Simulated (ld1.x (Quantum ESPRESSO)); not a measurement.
**Pseudopotential generation for Np (Z = 93): TM, PBE, scalar-relativistic.**

The input file (ld1.x (Quantum ESPRESSO) 7.5):

```
&input
   title='Np', zed=93., rel=1, dft='PBE', iswitch=3,
   config='[Rn] 5f4 6d1 7s2 7p0',
   nld=4, rlderiv=2.95, eminld=-10.0, emaxld=5.0, deld=0.04
 /
 &inputp
   pseudotype=2, tm=.true., lloc=1,
   nlcc=.true.,
   file_pseudopw='Np.UPF', file_wfcaegen='ae.wfc', file_wfcncgen='nc.wfc', file_beta='beta', file_chi='chi'
 /
4
6S  1  0   2.00   0.00  2.40  2.40  0.0
5D  3  2  10.00   0.00  1.50  1.50  0.0
5F  4  3   4.00   0.00  1.65  1.65  0.0
6P  2  1   6.00   0.00  2.70  2.70  0.0
 &test
   configts(1)='5d10 5f4 6s2 6p6 6d1 7s2 7p0'
 /
```

Command:

```bash
ld1.x < Np.in > Np.out
```

The program printed (shortened: banner, matrices, multipoles, cross overlaps and the repeated all-electron block are left out):

```
[... start of the log left out ...]
     Computing the partial wave expansion
     R is outside the sphere for l=    0 j= 0.00
       no projector for channel:   1
     R is outside the sphere for l=    2 j= 0.00
     R is outside the sphere for l=    3 j= 0.00

     ---------------------- Testing the pseudopotential ----------------------

     Np
     scalar relativistic calculation

     atomic number is 93.00   valence charge is 25.00
     dft =PBE   lsd =0 sic =0 latt =0  beta=0.20 tr2=1.0E-14
     mesh =1293 r(mesh) = 101.23054 xmin = -7.00 dx = 0.01250

     n l     nl             e AE (Ry)        e PS (Ry)    De AE-PS (Ry)
     3 2     5D   1(10.00)       -7.69215       -0.98175       -6.71040  !
     4 3     5F   1( 4.00)       -0.31396       -0.00023       -0.31373  !
     1 0     6S   1( 2.00)       -3.67169       -0.08278       -3.58891  !
     2 1     6P   1( 6.00)       -1.76339       -0.00000       -1.76339  !
     4 2     6D   1( 1.00)       -0.16632       -0.00072       -0.16560  !
     2 0     7S   1( 2.00)       -0.31634       -0.00333       -0.31301  !
     3 1     7P   1( 0.00)       -0.08357       -0.08357        0.00000

     eps = 4.2E-01  iter =201

     Etot =  -57534.656645 Ry,  -28767.328322 Ha, -782798.882248 eV
     Etotps =   -84.130464 Ry,     -42.065232 Ha,   -1144.653278 eV

     Ekin =     150.826645 Ry,      75.413322 Ha,    2052.101045 eV
     Encl =    -191.880242 Ry,     -95.940121 Ha,   -2610.663693 eV
     Ehrt =      21.505939 Ry,      10.752969 Ha,     292.603201 eV
     Ecxc =     -64.582805 Ry,     -32.291403 Ha,    -878.693831 eV
     (Ecc =     -53.608835 Ry,     -26.804417 Ha,    -729.385355 eV)

     ---------------------- End of pseudopotential test ----------------------
```

The run took about 3.3 s on one core of a shared server CPU.
